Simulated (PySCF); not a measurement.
How the method moves the HOMO and LUMO of `C[O+](C)[GaH2-][Cl]`

C₂H₈ClGaO.
Z-matrix (Å and degrees, PBE0-D3(BJ)/def2-SVP geometry), rows numbered from 1:
```
C 
O   1  1.4212
C   2  1.4211  1  113.38
Ga  2  2.1073  1  114.23  3  -133.49
Cl  4  2.2079  2   93.43  1    70.32
H   1  1.1010  2  109.45  3   -57.26
H   1  1.1020  2  110.36  3    64.41
H   1  1.0967  2  107.26  3  -176.25
H   3  1.1008  2  109.46  1    57.46
H   3  1.0968  2  107.19  1   176.43
H   3  1.1018  2  110.35  1   -64.47
H   4  1.5656  2   99.23  1   -43.96
H   4  1.5653  2   99.78  1  -175.84
```

Basis pcSseg-1 throughout (PySCF), one geometry. Geometry: PBE0-D3(BJ)/def2-SVP, one conformer, isolated molecule. The calculation is non-relativistic, for gallium too.

Q: How do the orbital energies, the gap and the dipole change with the method?

A: 
| method | kind | HOMO (eV) | LUMO (eV) | gap (eV) | μ (D) | SCF cycles |
| --- | --- | --- | --- | --- | --- | --- |
| BLYP | GGA | -6.23 | -0.53 | 5.70 | 4.61 | 13 |
| OPBE | GGA | -6.39 | -0.33 | 6.06 | 4.64 | 12 |
| B97-D | GGA | -6.39 | -0.51 | 5.88 | 4.68 | 12 |
| PBE | GGA | -6.40 | -0.66 | 5.73 | 4.61 | 13 |
| KT3 | GGA | -6.49 | -0.63 | 5.87 | 4.57 | 12 |
| LDA | LDA | -6.50 | -0.98 | 5.52 | 4.61 | 13 |
| KT2 | GGA | -6.51 | -0.87 | 5.64 | 4.57 | 12 |
| BP86 | GGA | -6.51 | -0.74 | 5.77 | 4.66 | 13 |
| B3LYP | global hybrid | -7.47 | -0.02 | 7.44 | 4.70 | 12 |
| B97-2 | global hybrid | -7.49 | 0.21 | 7.70 | 4.74 | 11 |
| PBE0 | global hybrid | -7.74 | 0.19 | 7.93 | 4.72 | 11 |
| mPW1PW91 | global hybrid | -7.77 | 0.21 | 7.98 | 4.73 | 11 |
| BHandHLYP | global hybrid | -8.94 | 1.05 | 9.99 | 4.80 | 11 |
| CAM-B3LYP | range-separated hybrid | -9.07 | 1.18 | 10.24 | 4.76 | 11 |
| wB97X-D | range-separated hybrid | -9.64 | 1.89 | 11.52 | 4.80 | 12 |
| LC-wPBE | range-separated hybrid | -10.49 | 2.35 | 12.84 | 4.84 | 12 |
| HF | Hartree–Fock | -10.90 | 3.27 | 14.17 | 4.96 | 10 |

The HOMO spans 4.67 eV, from BLYP down to HF, and the gap runs from 5.52 eV (LDA) to 14.17 eV (HF). Over the methods BLYP (0 %), OPBE (0 %), B97-D (0 %), PBE (0 %), KT3 (0 %), LDA (0 %), KT2 (0 %), BP86 (0 %), B3LYP (20 %), B97-2 (21 %), PBE0 (25 %), mPW1PW91 (25 %), BHandHLYP (50 %), HF (100 %), a straight line through the gap against the share of exact exchange rises by 0.84 eV for each 10 % (correlation coefficient 0.999). The dipole ranges from 4.57 D (KT2) to 4.96 D (HF). This basis has no diffuse functions.

Run times: 17 timed runs behind this (inputs of 13 atoms) needed 14 to 38 s of wall time each (median 26 s), on one thread of Arm Neoverse V2 or Intel Xeon Platinum 8259CL. Of these: mPW1PW91/pcSseg-1 NMR shielding, 14 s; BHandHLYP/pcSseg-1 NMR shielding, 15 s; wB97X-D/pcSseg-1 NMR shielding, 21 s; B97-D/pcSseg-1 NMR shielding, 31 s; KT2/pcSseg-1 NMR shielding, 33 s; PBE/pcSseg-1 NMR shielding, 38 s. The times give a sense of scale, and aren't a controlled comparison. The hosts were shared with other jobs.
